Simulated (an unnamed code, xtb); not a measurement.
**Relaxing a trial structure of CH6ClGaSi**

The starting geometry of this gas-phase singlet has its atoms placed at random.

```xyz
10

C    -0.5995   -0.6896   -2.3180
Cl   -0.5902    1.8447    0.8996
Ga    1.1898    1.1041    0.3024
Si   -1.5106   -0.5239   -0.0810
H    -0.1948    2.5277   -0.5248
H    -1.3230   -1.7758   -0.8464
H    -0.4770   -0.8769    0.9995
H     0.1751    0.1477   -1.8319
H     0.8990    2.3685   -0.1175
H     1.5883   -0.1245    0.7288
```

Q: Guess where an optimisation with r2SCAN-D4/def2-SVP ends from this start.

A: It loosens into CH4ClGaSi + H2, which stay close as a complex. Distances that change by over a tenth: C1–H8 (1.24 → 1.10 Å), Ga3–H10 (1.36 → 1.55 Å). Contacts that open: Cl2–H5 (1.63 → 3.07 Å), Ga3–H9 (1.36 → 2.82 Å). Contacts that close: C1–Ga3 (3.64 → 1.91 Å), C1–Si4 (2.42 → 1.72 Å), H5–H9 (1.18 → 0.76 Å).

The energy falls by 13.55 eV over 30 steps:

```csv
step,E − E(last) (eV)
1,13.551
4,7.565
7,4.491
11,0.869
14,0.271
17,0.079
20,0.022
24,0.002
27,0.000
30,0.000
```

Final geometry (Å):

```yaml
atoms:
  - { symbol: C, position_ang: [0.2298, -0.5335, -0.8135] }
  - { symbol: Cl, position_ang: [-0.2553, 1.3294, 2.0536] }
  - { symbol: Ga, position_ang: [1.0308, 0.6954, 0.4126] }
  - { symbol: Si, position_ang: [-1.3732, -1.1248, -0.6292] }
  - { symbol: H, position_ang: [0.0831, 3.0985, -0.4279] }
  - { symbol: H, position_ang: [-1.9992, -2.1016, -1.5628] }
  - { symbol: H, position_ang: [-2.2598, -0.7044, 0.4822] }
  - { symbol: H, position_ang: [0.8290, -0.8955, -1.6597] }
  - { symbol: H, position_ang: [0.3973, 2.9771, -1.1095] }
  - { symbol: H, position_ang: [2.4746, 1.2613, 0.4649] }
```

From the same start GFN2-xTB reaches the same bonding as this run.

From so rough a start the end depends on the optimiser's path, so another program may land elsewhere. The end wasn't checked by frequencies. Run with the unnamed code, 92 s on 2 threads of Intel(R) Xeon(R) Platinum 8259CL CPU @ 2.50GHz (Skylake/Cascade Lake), on a shared host.
